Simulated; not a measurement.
At III, configuration [Hg] 6p3. Method: scalar-relativistic Kohn-Sham, r2SCAN, spin-polarised, spherical densities, finite nucleus; open shells are filled with parallel spins first (spin-orbit coupling, left out, can overturn this in heavy ions); meta-GGA in the generalised Kohn-Sham scheme; Fermi nuclear charge, rms radius 5.5391 fm; computed with a radial shooting solver on a logarithmic mesh with Libxc functionals.

Unscreened Slater integrals over Kohn-Sham orbitals (eV). They are taken over the spin-up orbitals. Empty in this configuration: 7s.

\begin{tabular}{lr}
integral & value \\ \hline
F0(6p,6p) & 10.491 \\
F2(6p,6p) & 5.7740 \\
F0(6p,6s) & 11.429 \\
G1(6p,6s) & 7.2324 \\
F0(6p,5d) & 12.801 \\
F2(6p,5d) & 4.1687 \\
G1(6p,5d) & 1.4843 \\
G3(6p,5d) & 1.3160 \\
F0(6p,5p) & 13.139 \\
F2(6p,5p) & 3.3255 \\
G0(6p,5p) & 0.57395 \\
G2(6p,5p) & 0.78158 \\
F0(6p,7s) & 6.8293 \\
G1(6p,7s) & 0.82386 \\
F0(6s,6s) & 12.825 \\
F0(6s,5d) & 15.159 \\
G2(6s,5d) & 2.9243 \\
F0(6s,5p) & 15.714 \\
G1(6s,5p) & 1.2484 \\
F0(6s,7s) & 7.0604 \\
G0(6s,7s) & 0.41556 \\
F0(5d,5d) & 21.857 \\
F2(5d,5d) & 11.495 \\
F4(5d,5d) & 7.7305 \\
F0(5d,5p) & 24.079 \\
F2(5d,5p) & 12.354 \\
G1(5d,5p) & 15.209 \\
G3(5d,5p) & 9.5144 \\
F0(5d,7s) & 7.4940 \\
G2(5d,7s) & 0.41552 \\
F0(5p,5p) & 27.290 \\
F2(5p,5p) & 14.748 \\
F0(5p,7s) & 7.6123 \\
G1(5p,7s) & 0.23546 \\
F0(7s,7s) & 5.6453 \\
\end{tabular}

Derived for the open shells (J is the average intra-shell exchange parameter used in DFT+U). 6p: J = F2/5 = 1.155 eV.

Timing: the run behind this took 0.3 s of wall time on one thread (processor not recorded).
